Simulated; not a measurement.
Ideal-gas functions of `B1OBSP1` at 800 K and 1 bar, from a frequency run at PBE0-D4/def2-TZVP.

Molar mass 103.69 g/mol, point group C1 (symmetry number 1), electronic degeneracy 1, moments of inertia 115.389, 122.042, 233.357 u Å². Harmonic wavenumbers (cm⁻¹, unscaled): 198, 323, 391, 480, 511, 548, 668, 767, 784, 836, 862, 986, 1063, 1243, 1290, 2379, 2650, 2680.

Use S(trans) = R[1.5 ln M + 2.5 ln T − 1.1517]; rotational temperatures θ = 24.2544 K / I; S(rot) = R[ln(√π/σ · √(T³/θAθBθC)) + 1.5]; for each mode x = 1.438777 ν̃/T, S = R[x/(eˣ − 1) − ln(1 − e⁻ˣ)] and H = RT x/(eˣ − 1); 1 cm⁻¹ = 0.0119627 kJ/mol; R = 8.31446 J/(mol·K).

By hand: the entropy, in J/(mol·K).

Translation 187.3. Rotation: θ = 0.2102, 0.1987, 0.1039 K, giving 123.2. Vibration, mode by mode: 16.94, 12.95, 11.41, 9.79, 9.30, 8.76, 7.27, 6.27, 6.11, 5.67, 5.45, 4.56, 4.09, 3.17, 2.96, 0.62, 0.41, 0.39, in all 116.1. Electronic 0.0. Sum 426.6 J/(mol·K).

By hand: H − E and G − E in kJ/mol, counted from the electronic energy.

Zero-point energy ½ × 18659 × 0.0119627 = 111.6; thermal vibration 51.4; translation, rotation and pV give 4 RT = 26.6. H − E = 189.6 kJ/mol, and G − E = 189.6 − 800 × 426.6/1000 = -151.7 kJ/mol.

Vibration gives 27 % of the entropy. The sum counts one conformer and one mirror image; others add a mixing term.

Wall times of runs on this molecule (8 atoms): PBE0-D4/def2-TZVP relaxation, 46 s; PBE0-D4/def2-TZVP vibrational analysis, 3 min. They ran on 2 threads of Arm Neoverse V1. The hosts were shared, so the times are rough. The program was a development build.
